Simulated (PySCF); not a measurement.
**Correlation energy of Rn(81+) (radon, charge +81)**

[He] 2s2 2p1, 2P determinant. All numbers are calculated (PySCF 2.14, scalar relativity by spin-free X2C-1e, in an even-tempered Gaussian basis (18 s from 65 bohr⁻², ratio 2.2; 13 p from 84 bohr⁻², ratio 2.2; 5 d from 310 bohr⁻², ratio 2.4; 5 f from 460 bohr⁻², ratio 2.4; 4 g from 700 bohr⁻², ratio 2.4)). Frozen: nothing; 5 electrons correlated; the 8 highest virtual orbitals of each spin left out.

MP2 pair energies summed by pair of shells (mhartree):

```
 pair  energy  share (%)
2s-2s  -99.54       39.1
1s-1s  -73.53       28.9
2s-2p  -41.53       16.3
1s-2s  -28.81       11.3
1s-2p  -11.33        4.4
```

Total MP2 correlation energy: -254.74 mhartree.

At this charge the one-electron X2C treatment keeps the bare 1/r₁₂, with no two-electron picture change or Breit term. That inflates the 1s pair energies well beyond their four-component values; and a scalar Hamiltonian misses the large spin-orbit splitting of the p shells, which matters for ns² → np² pairs.
